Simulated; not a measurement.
Computed with an electronic-structure code on PBE0-D4/def2-TZVP structures; ΔE is electronic, products minus reactants. CCSD(T)/CBS is the MP2 limit (def2-TZVPP, def2-QZVPP) plus CCSD(T) − MP2 in def2-TZVPP, frozen cores. Functionals use def2-TZVPP. B3LYP here is the variant with VWN-RPA as its local correlation; programs differ in this. For As outer-core shells are correlated without core-valence functions, which leaves a few kJ/mol of doubt a bond. Scalar relativity is left out up to krypton. Close contacts that the SMILES don't draw, and that count in the energies: H···B 1.36 Å in `B[As](C)[SiH3]`.

Reaction (ligand exchange at a B–N bond): `BNC` + `C[AsH][SiH3]` → `B[As](C)[SiH3]` + CH₃NH₂

```tsv
level	ΔE (eV)
B3LYP-D4	1.35
PBE0	1.08
```

**Question.** What does CCSD(T)/CBS give? (An estimate is asked.)

**Answer.** Computed: +1.17 eV. The listed levels differ from it by 0.18, -0.09 eV.

Largest T1 diagnostic among the species: 0.012.

In def2-TZVPP, CCSD(T) changes the Hartree–Fock value by −0.68 eV (the triples alone add −0.10 eV) and MP2 changes it by −0.80 eV. The D4 term adds −0.07 eV with B3LYP and −0.03 eV with PBE0; it sums over pairs of atoms, weighted by their polarisabilities, and B3LYP, whose exchange is more repulsive, gets the larger term.

CCSD(T)/CBS has its own doubt, a few kJ/mol and more with outer-core shells, so smaller differences from it don't rank the levels.

Wall-clock times of runs on species here (7 to 12 atoms): PBE0-D4/def2-TZVPP single point (4 runs), 0.85 to 2.9 s each; PBE0-D4/def2-TZVP relaxation (4 runs), 4.4 to 22 s each; MP2/def2-QZVPP single point (4 runs), 4.6 to 23 s each; CCSD(T)/def2-TZVPP single point (4 runs), 7 s to 1.7 min each. They ran on 2 to 4 threads of Arm Neoverse V2 or Intel Xeon Platinum 8488C (where recorded). Some hosts were shared, and the program was a development build.
